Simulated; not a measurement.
Values are calculated unless marked as measured or tabulated.
Ga12+, 19 electrons, occupied as [Ar] 3d0.5 4d0.5 (fractional occupations, a model configuration). Level of theory: Dirac Kohn-Sham, BLYP, spin-unpolarised, spherical densities, finite nucleus; open shells fill j = l - 1/2 first; Fermi nuclear charge, rms radius 3.9973 fm (a radial shooting solver on a logarithmic mesh with Libxc functionals).

Spin-orbit splittings of the eigenvalues, e(l+1/2) - e(l-1/2), with zeta = 2 splitting/(2l+1) and mean radii in bohr:

shell,occ.,splitting (eV),zeta (eV),<r> j=l-1/2,<r> j=l+1/2
2p,6,27.73,18.49,0.1876,0.1911
3p,6,5.047,3.365,0.5781,0.5846
3d,0.5,0.9114,0.3646,0.5472,0.5490
4p,0,1.446,0.9641,1.261,1.271
4d,0.5,0.2648,0.1059,1.311,1.313

Run time: the calculation behind this took 0.13 s on one thread (processor not recorded).
